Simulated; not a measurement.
Frontier orbitals of `C#CC[SiH3]`.

```xyz
10

C    -0.636   -2.122    0.850
C    -0.379   -0.949    0.815
C    -0.056    0.456    0.709
Si    0.423    0.905   -1.066
H    -0.867   -3.160    0.896
H    -0.910    1.072    1.009
H     0.775    0.713    1.374
H    -0.709    0.611   -1.980
H     1.613    0.118   -1.477
H     0.746    2.356   -1.131
```

The species carries charge 0 and has multiplicity 1. All single points use the PBE0-D4/def2-TZVP geometry. Basis def2-TZVPP.

Orbital energies of one run (eV). Highest occupied ones, from the top: -8.83, -9.21, -11.14, -11.18, -11.89, -14.11, -14.56, -16.24, -16.83, -21.37, -23.69, -100.89, -100.89, -100.90. Empty: 1.36, 1.97, 1.99, 2.43, 2.69, 2.99.

Q: Which functional gave them?
A. revPBE
B. LDA (SPW92)
C. CAM-B3LYP
D. PBE

A: C. HOMO energies: CAM-B3LYP -8.83, revPBE -6.26, PBE -6.32, LDA (SPW92) -6.48 eV.

Wall times of runs on this molecule (10 atoms): PBE0-D4/def2-TZVPP single point, 2.4 s; PBE0-D4/def2-TZVP relaxation, 17 s; PBE0-D4/def2-TZVP vibrational analysis, 1.9 min. They ran on 2 threads of AMD EPYC 9R14. The hosts were shared, and the program was a development build.
